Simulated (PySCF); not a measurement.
C4H12Al2Br2, singlet, at a GFN2-xTB geometry (such geometries of metal compounds can be far from the true shape).

Input for PySCF:
```python
from pyscf import gto, scf

mol = gto.Mole()
mol.atom = '''
    Al    1.73822706   -0.03119303   -0.00916176
    Al   -1.73928670    0.03125345    0.01582150
    Br    0.03181341    1.79302517   -0.00486025
    C     2.37860907   -0.04005405    1.86693358
    H     2.96615857   -0.93392873    2.10602438
    H     1.56381633   -0.00661354    2.60489542
    H     3.02531092    0.81564970    2.09249500
    C     2.37205099   -0.04734998   -1.88715882
    H     2.95717770   -0.94354009   -2.12376564
    H     3.01913114    0.80609106   -2.11968892
    H     1.55429327   -0.01658437   -2.62191735
    Br   -0.03215071   -1.79288921   -0.00504501
    C    -2.35049493    0.03627988    1.90171387
    H    -2.97321386   -0.83321561    2.14193720
    H    -2.95442259    0.91741663    2.14677578
    H    -1.52283882    0.02519247    2.62598453
    C    -2.39800678    0.05055823   -1.85363525
    H    -3.06046172   -0.79360274   -2.07622148
    H    -1.58981362    0.00602273   -2.59827157
    H    -2.97250685    0.95496401   -2.08526019
'''
mol.basis = '6-31g'
mol.verbose = 4
mol.build()

mf = scf.RHF(mol)
mf = mf.density_fit(auxbasis='def2-universal-jkfit')
mf.kernel()
```

**Question.** What does this run give for the number of basis functions, nuclear repulsion energy, total energy, dipole moment, HOMO energy, Mulliken (on the basis functions themselves) charges in atom order?

**Answer.** 
```
Item                                                                                                                                                                                                                                                                 Result
------------------------------------------------------------------  -------------------------------------------------------------------------------------------------------------------------------------------------------------------------------------------------------
number of basis functions                                                                                                                                                                                                                                               140
nuclear repulsion energy                                                                                                                                                                                                                                       1217.7923 Eh
total energy                                                                                                                                                                                                                                                  -5786.4461 Eh
dipole moment                                                                                                                                                                                                                                                        0.02 D
HOMO energy                                                                                                                                                                                                                                                       -10.67 eV
Mulliken (on the basis functions themselves) charges in atom order  Al1 1.15, Al2 1.15, Br3 -0.45, C4 -0.90, H5 0.18, H6 0.19, H7 0.18, C8 -0.90, H9 0.18, H10 0.18, H11 0.19, Br12 -0.45, C13 -0.90, H14 0.18, H15 0.18, H16 0.19, C17 -0.90, H18 0.18, H19 0.19, H20 0.18
```
